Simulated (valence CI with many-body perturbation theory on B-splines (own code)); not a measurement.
From CI to CI+MBPT in Hs94+

Computed by valence CI with perturbative core correlation (CI+MBPT): four valence electrons over a frozen Dirac-Fock core [Ne], a basis of 11 s, 11 p, 9 d, 7 f, 5 g, 2 h, 1 i functions for each j, with the one-electron correlation potential Σ1, the two-electron term Σ2, the three-electron term Σ3, Breit, model QED; selected CI, second order for the rest (own B-spline code, finite nucleus).

The last digits are not significant, and no measured levels were compared; by estimate large intervals hold to a few tenths of a per cent, small ones and those within an open d or f shell to about a per cent.

Each rung adds one term. CI alone is the Dirac-Coulomb CI over the frozen core; QED comes last and gives the full result, which names the levels. Energies are above (3s^2 3p1/2^2) J=0 on the same rung, in Ry.

Levels are named by their leading jj configuration (3d3/2^4 stands for four electrons in 3d with j = 3/2), which in mixed levels can hold well under half, so a name can repeat and another be missing. Letters in brackets count levels of one name in rising energy.

| Level | CI alone |
| --- | --- |
| (3s^2 3p1/2 3p3/2) J=1 | 180.12 |
| (3s^2 3p1/2 3p3/2) J=2 | 181.18 |
| (3s 3p1/2^2 3p3/2) J=2 | 203.63 |
| (3s 3p1/2^2 3p3/2) J=1 | 206.10 |
| (3s^2 3p1/2 3d3/2) J=2 | 206.91 |
| (3s^2 3p1/2 3d3/2) J=1 | 213.35 |
| (3s 3p1/2^2 3d3/2) J=1 | 230.77 |
| (3s 3p1/2^2 3d3/2) J=2 | 231.86 |
| (3s^2 3p1/2 3d5/2) J=2 | 243.71 |
| (3s^2 3p1/2 3d5/2) J=3 | 244.26 |
| (3s 3p1/2^2 3d5/2) J=3 | 267.34 |
| (3s 3p1/2^2 3d5/2) J=2 | 269.08 |
| (3s^2 3p3/2^2) J=2 | 362.35 |
| (3s^2 3p3/2^2) J=0 | 364.62 |
| (3s 3p1/2 3p3/2^2) J=2 [a] | 382.15 |
| (3s 3p1/2 3p3/2^2) J=3 | 384.82 |

Q: What do these energies become with core correlation, Breit and QED?

A: (3s^2 3p1/2 3p3/2) J=1 178.14 (-1.977); (3s^2 3p1/2 3p3/2) J=2 179.07 (-2.112); (3s 3p1/2^2 3p3/2) J=2 201.61 (-2.016); (3s 3p1/2^2 3p3/2) J=1 204.03 (-2.068); (3s^2 3p1/2 3d3/2) J=2 204.31 (-2.600); (3s^2 3p1/2 3d3/2) J=1 210.96 (-2.390); (3s 3p1/2^2 3d3/2) J=1 228.43 (-2.339); (3s 3p1/2^2 3d3/2) J=2 229.41 (-2.455); (3s^2 3p1/2 3d5/2) J=2 240.71 (-3.005); (3s^2 3p1/2 3d5/2) J=3 241.05 (-3.210); (3s 3p1/2^2 3d5/2) J=3 264.28 (-3.067); (3s 3p1/2^2 3d5/2) J=2 266.11 (-2.970); (3s^2 3p3/2^2) J=2 358.41 (-3.948); (3s^2 3p3/2^2) J=0 360.83 (-3.798); (3s 3p1/2 3p3/2^2) J=2 [a] 378.25 (-3.903); (3s 3p1/2 3p3/2^2) J=3 380.64 (-4.179).

Q: How does the ionisation energy move along the ladder, and which term matters most?

A: CI alone 17514, + Σ1 17515, + Σ2 17516, + Σ3 17516, + Breit 17469, + QED 17464 eV. The largest step is Breit, -46 eV. NIST lists 17500 ± 400 eV (theoretical).

Run time: the calculation behind this needed 3.3 min (wall time) on one thread of Arm Neoverse V1. The host was shared, so the time is rough.
